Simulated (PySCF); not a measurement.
C6H17N2Si, charge -1, multiplicity 1. Atoms are numbered in the order given.

```xyz
26

C      3.4341     1.4205    -0.0498
C      2.9977    -0.0482     0.1145
N      1.6720    -0.2711    -0.3444
Si     0.4839    -1.1270     0.4317
N     -1.0909    -0.2955     0.3043
C     -2.3399    -0.9862     0.4705
C     -3.3341    -0.8133    -0.6887
C     -1.1276     1.1534     0.3540
C     -1.0037     1.8268    -1.0181
H      4.4855     1.5760     0.2577
H      2.7856     2.0738     0.5554
H      3.3216     1.7229    -1.1030
H      3.7571    -0.6622    -0.4350
H      3.1599    -0.3151     1.1924
H      0.7923    -1.3782     1.9183
H      0.0630    -2.5128    -0.0534
H     -2.1229    -2.0602     0.5832
H     -2.8523    -0.6773     1.4113
H     -2.8738    -1.1457    -1.6301
H     -3.6267     0.2403    -0.8070
H     -4.2507    -1.4009    -0.5109
H     -0.2912     1.5188     0.9740
H     -2.0587     1.4812     0.8575
H     -1.8313     1.5352    -1.6816
H     -1.0026     2.9268    -0.9197
H     -0.0554     1.5025    -1.4671
```
Charge -1, spin multiplicity 1.

The structure is a stationary point at B3LYP-D3(BJ)/def2-SVPD. The spin state was assumed, not searched. The isomer is the one that the SMILES or the coordinates give; other isomers of the formula were not compared. Other conformers were not sampled.

These are PBE0/pcSseg-1 run with PySCF values and carry that method's errors.

GIAO shieldings, no solvent; atoms listed in one row are averaged. δ = σ(ref) − σ: ¹³C against TMS (σ = 186.3 ppm); ¹⁵N against NH3 (σ = 267.4 ppm); ²⁹Si against TMS (σ = 352.7 ppm); ¹H against TMS (σ = 31.56 ppm), references at their B3LYP-D3(BJ)/def2-TZVP geometries, non-relativistic.

Computed chemical shifts:
```csv
nucleus,atoms,count,δ (ppm)
¹³C,C2,1,54.4
¹³C,"C6, C8",2,48.9
¹³C,C1,1,32.2
¹³C,C9,1,26.0
¹³C,C7,1,24.0
¹⁵N,N3,1,98.0
¹⁵N,N5,1,59.6
²⁹Si,Si4,1,-46.6
¹H,H15,1,5.89
¹H,H16,1,5.56
¹H,H13,1,4.08
¹H,H14,1,3.93
¹H,H22,1,3.80
¹H,H17,1,3.41
¹H,H18,1,2.47
¹H,H23,1,1.98
¹H,"H24, H25, H26",3,1.43
¹H,"H10, H11, H12",3,1.10
¹H,"H19, H20, H21",3,1.01
```
